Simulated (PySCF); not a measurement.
Mass spectrum arithmetic for (Cl2Al-mu-CCH)2

Species: C4H2Al2Cl4.

All values are calculated from tables of isotopes.

Problem. Molar mass and exact mass?

Solution. For C4H2Al2Cl4, with standard atomic weights, 2 × 26.982 + 4 × 35.450 + 4 × 12.011 + 2 × 1.008 = 245.824 g/mol. From the most abundant isotopes (27Al, 35Cl, 12C, 1H), 2 × 26.981539 + 4 × 34.968853 + 4 × 12.000000 + 2 × 1.007825 = 243.8541 u.

Problem. Work out the cluster of the molecular ion M+•, one line a nominal mass.

Solution. 
```tsv
nominal mass	m/z (centroid)	relative intensity
244	243.8536	78.2
245	244.8570	3.4
246	245.8506	100.0
247	246.8540	4.3
248	247.8477	48.0
249	248.8511	2.1
250	249.8448	10.2
251	250.8481	0.4
252	251.8419	0.8
```

Lines under 0.1 % of the tallest are left out. One electron mass, 0.00055 u, is taken off. Abundances used (%; other tables differ somewhat): 35Cl 75.78, 37Cl 24.22; 12C 98.93, 13C 1.07; 1H 99.9885, 2H 0.0115.

Problem. What resolving power m/Δm just matches the spacing of the species with one 13C and with one 2H?

Solution. They lie 0.00292 u apart at mass 244.86, so m/Δm is about 84000.

Problem. Resolve the fine structure: one atom at a time replaced by a minor isotope.

Solution. Intensity in % of the monoisotopic species:

| isotope | mass shift (u) | m/z | intensity (%) |
| --- | --- | --- | --- |
| 13C | +1.00335 | 244.8569 | 4.33 |
| 2H | +1.00628 | 244.8599 | 0.02 |
| 37Cl | +1.99705 | 245.8506 | 127.84 |

Species under 0.02 % are left out.

Problem. Give the mass fraction of each element.

Solution. Al 21.95 %, Cl 57.68 %, C 19.54 %, H 0.82 %.

Problem. What share of all molecules is the monoisotopic species?

Solution. 1^2 × 0.7578^4 × 0.9893^4 × 0.999885^2 = 31.58 %.

Problem. Which m/z would the protonated, sodiated and deprotonated molecule have?

Solution. [M+H]+ 244.8614, [M+Na]+ 266.8434, [M−H]− 242.8469, for the monoisotopic species (arithmetic only; whether such ions form is another matter).

Cost: the PBE0-D3(BJ)/def2-SVP geometry optimisation behind this (12 atoms in its input) lasted 14 min of wall time on one thread of Arm Neoverse V1, with a peak memory of 0.86 GiB. The host was shared, so the time is rough.
